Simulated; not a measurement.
`C=C=[C](C)[GaH2]` + `B1CN1` → `[GaH2][N]1BC1` + `C=C=CC` at 500 K and 1 bar (ligand exchange at a Ga–C bond).

Computed with an electronic-structure code on PBE0-D4/def2-TZVP structures; ΔE is electronic, products minus reactants. CCSD(T)/CBS is the MP2 limit (def2-TZVPP, def2-QZVPP) plus CCSD(T) − MP2 in def2-TZVPP, frozen cores. This one scheme is used for every species. For Ga outer-core shells are correlated without core-valence functions, which leaves a few kJ/mol of doubt a bond. Scalar relativity is left out up to krypton.

```tsv
species	CCSD(T)/CBS energy (Eh)	H − E (kJ/mol)	S (J/(mol·K))
`C=C=[C](C)[GaH2]`	-2080.28855	279.7	431.1
`B1CN1`	-119.91915	167.6	290.3
`[GaH2][N]1BC1`	-2044.47092	191.0	375.6
`C=C=CC`	-155.75749	255.9	339.0
```

H − E and S are ideal-gas, rigid-rotor, harmonic terms from PBE0-D4/def2-TZVP. 1 Eh = 2625.50 kJ/mol, R = 8.31446 J/(mol·K).

**Question.** By hand: ΔE, ΔH, ΔS and ΔG.

**Answer.** ΔE = (-2044.47092) + (-155.75749) − (-2080.28855) − (-119.91915) = -0.02071 Eh = -54.4 kJ/mol. Δ(H − E) = 191.0 + 255.9 − 279.7 − 167.6 = -0.4, so ΔH = -54.8 kJ/mol. ΔS = 375.6 + 339.0 − 431.1 − 290.3 = -6.8 J/(mol·K). ΔG = -54.8 − 500 × (-6.8)/1000 = -51.4 kJ/mol.

**Question.** By hand: the equilibrium constant, and the temperature at which ΔG would vanish if ΔH and ΔS stayed fixed.

**Answer.** log₁₀ K = −ΔG/(RT ln 10) = 5.4. ΔG = 0 at ΔH/ΔS = 8059 K, far beyond where these terms or the molecules hold.

The number of gas molecules stays the same, so ΔS is small and ΔH decides. A doubt of 5 kJ/mol in ΔE shifts log₁₀ K by 0.5 here. These are equilibria of isolated gas molecules and say nothing of rates. Largest T1 diagnostic: 0.014 (customary marks: 0.02 for closed shells, 0.045 for open ones).

Wall-clock times of runs on species here (7 to 12 atoms): PBE0-D4/def2-TZVPP single point (4 runs), 1 to 4.2 s each on 2 to 4 threads; PBE0-D4/def2-TZVP relaxation (4 runs), 7 s to 1.9 min each on 2 to 4 threads; CCSD(T)/def2-TZVPP single point (4 runs), 8 s to 4.9 min each on 2 to 4 threads; CCSD(T)/def2-QZVPP single point, 8.6 min on 2 threads. They ran on various Arm Neoverse and Intel Xeon processors. The hosts were shared, so the times are rough. The program was a development build.
